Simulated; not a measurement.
Reactions of CH10BNSi2 (`C[SiH]([SiH3])BN`).

Program: an electronic-structure code. Geometries: PBE0-D4/def2-TZVP. ΔE: electronic, gas phase. CBS: MP2 limit from def2 TZ/QZ plus the TZ coupled-cluster correction, frozen cores. This one scheme is used for every species. Functionals use def2-TZVPP. Elements past krypton have def2 core potentials. For Ga, In, Se outer-core shells are correlated without core-valence functions, which leaves a few kJ/mol of doubt a bond. Scalar relativity is left out up to krypton. Each species was taken in one conformer, which may not be the lowest.

```csv
reaction,CCSD(T)/CBS(def2) (eV)
`C[SiH]([SiH3])BN` + `N=C=O` → `O=C=N[SiH3]` + `C[SiH2]BN`,?
`C[SiH]([SiH3])BN` + `[OH][In]([SH])[SH]` → `C[O][In]([SH])[SH]` + `NB[SiH2][SiH3]`,1.00
`C[SiH]([SiH3])BN` + `CBN` → `CBN[SiH3]` + `C[SiH2]BN`,-0.33
`C[SiH]([SiH3])BN` + `C=C[Si](N)(O)F` → `C=C[Si](N)(F)O[SiH3]` + `C[SiH2]BN`,-1.01
`C[SiH]([SiH3])BN` + `CC=N` → `C/C=N\[SiH3]` + `C[SiH2]BN`,-0.24
`C[SiH]([SiH3])BN` + H₂O → `C[SiH](O)[SiH3]` + `BN`,?
`C[SiH]([SiH3])BN` + H₂Se → `C[SiH]([SiH3])[SeH]` + `BN`,-0.87
`C[SiH]([SiH3])BN` + `N[SiH2]N` → `C[SiH](N)N` + `NB[SiH2][SiH3]`,-0.13
`C[SiH]([SiH3])BN` + `[Cl][GaH][Cl]` → `[SiH3][Ga]([Cl])[Cl]` + `C[SiH2]BN`,?
```

Question: Fill in the missing values. (Estimate.)

Answer: Computed: `C[SiH]([SiH3])BN` + `N=C=O` → `O=C=N[SiH3]` + `C[SiH2]BN`: -0.83 eV; `C[SiH]([SiH3])BN` + H₂O → `C[SiH](O)[SiH3]` + `BN`: -1.00 eV; `C[SiH]([SiH3])BN` + `[Cl][GaH][Cl]` → `[SiH3][Ga]([Cl])[Cl]` + `C[SiH2]BN`: -0.25 eV.

Largest T1 diagnostic: 0.018, for `N=C=O`.

Wall-clock times of runs on species here (3 to 15 atoms): PBE0-D4/def2-TZVPP single point (22 runs), 0.2 to 5 s each on 2 to 4 threads, plus one NVIDIA H100 GPU for one of the runs; PBE0-D4/def2-TZVP vibrational analysis (18 runs), 0.8 s to 3.9 min each on 2 to 4 threads, plus one NVIDIA H100 GPU for one of the runs. They ran on various AMD EPYC, Arm Neoverse and Intel Xeon processors (where recorded). Some hosts and some GPUs were shared, and the program was a development build.
